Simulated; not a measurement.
Born–Oppenheimer molecular dynamics of C4H13NSi (19 atoms, charge 0, multiplicity 1). It starts from a relaxed structure.

The calculation used RKS B3LYP-D4/STO-3G.

* ensemble: NVT, Langevin thermostat
* time step: 0.5 fs
* steps asked: 474
* set temperature: 200 K
* friction: 0.05 /fs
* seed: 719636

Frames 2.5 fs apart, positions in Å.

Velocities at 160.0 fs (Å/ps):

```
C 0.90 1.84 7.20
C 6.78 0.71 -1.08
C -2.50 2.65 1.37
Si 1.09 0.85 -2.06
C 1.30 -2.58 -2.98
N 0.30 2.21 4.76
H 4.20 -11.58 3.22
H 3.33 5.61 -2.32
H 2.89 3.55 -4.24
H -17.16 2.41 3.80
H -2.65 10.30 13.54
H -16.40 12.63 -6.90
H 1.39 19.27 12.54
H -3.18 11.53 -11.45
H -5.40 -4.61 -22.89
H 3.80 -10.26 -6.80
H -11.62 5.12 11.31
H -12.65 6.78 20.51
H -5.07 -1.32 -4.66
```

```xyz
19
Properties=species:S:1:pos:R:3 time_fs=160.0 energy_less_start_eV=0.300 T=128
C 1.274 -1.633 -1.268
C 1.442 -0.136 -0.898
C 0.850 0.211 0.453
Si -0.994 0.112 0.730
C -1.502 1.381 2.034
N -1.895 0.581 -0.768
H 0.228 -1.936 -1.233
H 1.644 -1.816 -2.291
H 1.897 -2.240 -0.559
H 2.511 0.127 -0.946
H 0.940 0.450 -1.683
H 1.199 1.214 0.665
H 1.372 -0.356 1.235
H -1.274 -1.267 1.255
H -1.098 1.021 2.970
H -2.562 1.499 2.214
H -1.063 2.317 1.769
H -1.765 -0.182 -1.488
H -2.919 0.445 -0.513
19
Properties=species:S:1:pos:R:3 time_fs=162.5 energy_less_start_eV=0.257 T=133
C 1.278 -1.631 -1.255
C 1.453 -0.137 -0.903
C 0.847 0.219 0.460
Si -0.991 0.114 0.726
C -1.500 1.368 2.024
N -1.894 0.584 -0.759
H 0.238 -1.986 -1.210
H 1.650 -1.806 -2.288
H 1.877 -2.223 -0.579
H 2.495 0.138 -0.936
H 0.927 0.458 -1.656
H 1.155 1.260 0.634
H 1.386 -0.316 1.265
H -1.271 -1.239 1.217
H -1.094 1.020 2.950
H -2.573 1.472 2.186
H -1.086 2.353 1.794
H -1.794 -0.176 -1.459
H -2.929 0.440 -0.541
19
Properties=species:S:1:pos:R:3 time_fs=165.0 energy_less_start_eV=0.264 T=130
C 1.281 -1.628 -1.253
C 1.457 -0.138 -0.905
C 0.851 0.230 0.477
Si -0.993 0.114 0.720
C -1.496 1.355 2.015
N -1.893 0.587 -0.752
H 0.258 -2.029 -1.174
H 1.640 -1.811 -2.273
H 1.865 -2.221 -0.573
H 2.527 0.166 -0.920
H 0.938 0.477 -1.650
H 1.113 1.304 0.614
H 1.400 -0.299 1.271
H -1.273 -1.212 1.181
H -1.074 1.009 2.974
H -2.594 1.437 2.137
H -1.091 2.400 1.812
H -1.787 -0.199 -1.485
H -2.927 0.447 -0.555
19
Properties=species:S:1:pos:R:3 time_fs=167.5 energy_less_start_eV=0.243 T=145
C 1.281 -1.624 -1.253
C 1.457 -0.142 -0.905
C 0.864 0.255 0.494
Si -0.996 0.111 0.714
C -1.488 1.347 2.014
N -1.887 0.589 -0.752
H 0.258 -2.030 -1.159
H 1.639 -1.833 -2.258
H 1.881 -2.239 -0.536
H 2.529 0.168 -0.901
H 0.948 0.503 -1.669
H 1.063 1.336 0.599
H 1.408 -0.304 1.277
H -1.302 -1.212 1.168
H -1.076 0.998 3.000
H -2.594 1.405 2.077
H -1.122 2.380 1.847
H -1.752 -0.188 -1.496
H -2.924 0.465 -0.533
19
Properties=species:S:1:pos:R:3 time_fs=170.0 energy_less_start_eV=0.225 T=170
C 1.289 -1.626 -1.253
C 1.449 -0.138 -0.900
C 0.880 0.283 0.504
Si -0.997 0.113 0.705
C -1.478 1.339 2.021
N -1.876 0.591 -0.755
H 0.244 -1.975 -1.161
H 1.669 -1.858 -2.256
H 1.898 -2.241 -0.536
H 2.502 0.132 -0.899
H 0.961 0.508 -1.667
H 1.071 1.355 0.594
H 1.388 -0.291 1.293
H -1.329 -1.251 1.153
H -1.096 1.006 3.001
H -2.584 1.397 2.041
H -1.131 2.336 1.873
H -1.733 -0.149 -1.477
H -2.918 0.496 -0.504
19
Properties=species:S:1:pos:R:3 time_fs=172.5 energy_less_start_eV=0.234 T=190
C 1.304 -1.639 -1.250
C 1.438 -0.127 -0.899
C 0.892 0.308 0.507
Si -0.996 0.113 0.698
C -1.469 1.323 2.029
N -1.869 0.600 -0.753
H 0.236 -1.916 -1.164
H 1.691 -1.876 -2.276
H 1.895 -2.219 -0.560
H 2.522 0.089 -0.917
H 0.993 0.507 -1.673
H 1.121 1.364 0.605
H 1.363 -0.261 1.317
H -1.333 -1.276 1.120
H -1.135 1.020 3.008
H -2.561 1.403 2.045
H -1.097 2.332 1.873
H -1.714 -0.130 -1.494
H -2.880 0.529 -0.501
19
Properties=species:S:1:pos:R:3 time_fs=175.0 energy_less_start_eV=0.355 T=203
C 1.312 -1.650 -1.244
C 1.435 -0.117 -0.898
C 0.896 0.333 0.509
Si -0.988 0.110 0.690
C -1.466 1.302 2.036
N -1.861 0.615 -0.747
H 0.240 -1.875 -1.159
H 1.669 -1.884 -2.284
H 1.916 -2.223 -0.563
H 2.563 0.040 -0.935
H 1.008 0.519 -1.693
H 1.176 1.388 0.636
H 1.359 -0.226 1.333
H -1.332 -1.259 1.077
H -1.166 1.023 3.047
H -2.550 1.422 2.063
H -1.044 2.326 1.846
H -1.713 -0.126 -1.513
H -2.854 0.537 -0.519
19
Properties=species:S:1:pos:R:3 time_fs=177.5 energy_less_start_eV=0.471 T=173
C 1.312 -1.653 -1.244
C 1.443 -0.109 -0.893
C 0.895 0.355 0.509
Si -0.977 0.106 0.682
C -1.463 1.287 2.047
N -1.854 0.628 -0.743
H 0.256 -1.875 -1.164
H 1.610 -1.902 -2.253
H 1.949 -2.267 -0.528
H 2.549 -0.014 -0.945
H 0.997 0.511 -1.707
H 1.228 1.416 0.669
H 1.380 -0.185 1.349
H -1.325 -1.221 1.034
H -1.193 1.012 3.093
H -2.558 1.472 2.091
H -1.007 2.286 1.831
H -1.727 -0.093 -1.508
H -2.902 0.529 -0.535
19
Properties=species:S:1:pos:R:3 time_fs=180.0 energy_less_start_eV=0.504 T=172
C 1.313 -1.649 -1.237
C 1.456 -0.110 -0.894
C 0.897 0.372 0.512
Si -0.968 0.102 0.676
C -1.462 1.277 2.051
N -1.854 0.636 -0.743
H 0.248 -1.914 -1.161
H 1.562 -1.915 -2.261
H 1.907 -2.292 -0.519
H 2.530 -0.040 -0.943
H 0.973 0.470 -1.701
H 1.231 1.403 0.671
H 1.407 -0.154 1.330
H -1.319 -1.229 1.001
H -1.187 0.992 3.094
H -2.550 1.512 2.092
H -0.978 2.221 1.825
H -1.734 -0.039 -1.528
H -2.912 0.533 -0.555
19
Properties=species:S:1:pos:R:3 time_fs=182.5 energy_less_start_eV=0.434 T=176
C 1.312 -1.650 -1.224
C 1.464 -0.122 -0.897
C 0.900 0.377 0.511
Si -0.961 0.099 0.672
C -1.467 1.268 2.057
N -1.859 0.644 -0.744
H 0.237 -1.965 -1.144
H 1.559 -1.910 -2.280
H 1.827 -2.297 -0.542
H 2.571 0.000 -0.959
H 0.966 0.417 -1.688
H 1.205 1.401 0.631
H 1.439 -0.172 1.301
H -1.295 -1.307 0.987
H -1.168 0.969 3.067
H -2.520 1.529 2.073
H -0.932 2.167 1.808
H -1.719 -0.002 -1.568
H -2.863 0.567 -0.568
19
Properties=species:S:1:pos:R:3 time_fs=185.0 energy_less_start_eV=0.407 T=177
C 1.306 -1.649 -1.218
C 1.471 -0.141 -0.890
C 0.905 0.374 0.501
Si -0.956 0.097 0.673
C -1.469 1.259 2.058
N -1.858 0.645 -0.751
H 0.263 -2.013 -1.133
H 1.576 -1.867 -2.279
H 1.826 -2.318 -0.525
H 2.575 0.073 -0.962
H 0.955 0.391 -1.702
H 1.185 1.445 0.577
H 1.458 -0.185 1.266
H -1.250 -1.370 0.975
H -1.153 0.946 3.038
H -2.506 1.538 2.055
H -0.882 2.147 1.794
H -1.674 0.044 -1.593
H -2.860 0.596 -0.556
19
Properties=species:S:1:pos:R:3 time_fs=187.5 energy_less_start_eV=0.438 T=168
C 1.294 -1.649 -1.208
C 1.474 -0.160 -0.887
C 0.910 0.371 0.485
Si -0.949 0.097 0.673
C -1.468 1.252 2.050
N -1.851 0.647 -0.756
H 0.268 -2.040 -1.127
H 1.623 -1.825 -2.230
H 1.884 -2.308 -0.494
H 2.514 0.141 -0.962
H 0.960 0.370 -1.734
H 1.171 1.452 0.517
H 1.467 -0.194 1.240
H -1.183 -1.363 0.967
H -1.138 0.918 3.046
H -2.521 1.537 2.045
H -0.867 2.155 1.786
H -1.638 0.102 -1.598
H -2.901 0.617 -0.536
```

Of the whole run (237 fs, mean temperature of the second half 180 K): The mean temperature of the second half is 10 % below the set value. A run of 0.24 ps of so small a system gives no equilibrium averages. Limits of this set-up: minimal basis.

Time of the run: 28 min on 1 thread of Arm Neoverse V1, with other jobs on the host, peak memory 0.1 GiB.
